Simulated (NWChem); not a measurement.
```json
[
 {"": "A", "SMILES": "O[Si](O)(O)Cl", "formula": "SiH3O3Cl", "geometry optimised at": "PBE0/def2-SVP"},
 {"": "B", "SMILES": "F[C@@H]([SiH](F)F)C", "formula": "C2H5F3Si", "geometry optimised at": "PBE0/def2-SVP"},
 {"": "C", "SMILES": "O[SiH](O)O", "formula": "SiH4O3", "geometry optimised at": "PBE0/def2-SVP"},
 {"": "D", "SMILES": "CC(F)(F)[SiH2]F", "formula": "C2H5F3Si", "geometry optimised at": "PBE0/def2-SVP"}
]
```

Task: Rank by solvation free energy in water, lowest first, as NWChem gives it at PBE0/def2-SVP with SMD on gas-phase geometries. Flexible species stand in one conformer each, which need not be the lowest.

Result: A (-12.5 kcal/mol), C (-11.2 kcal/mol), B (-1.2 kcal/mol), D (0.5 kcal/mol)
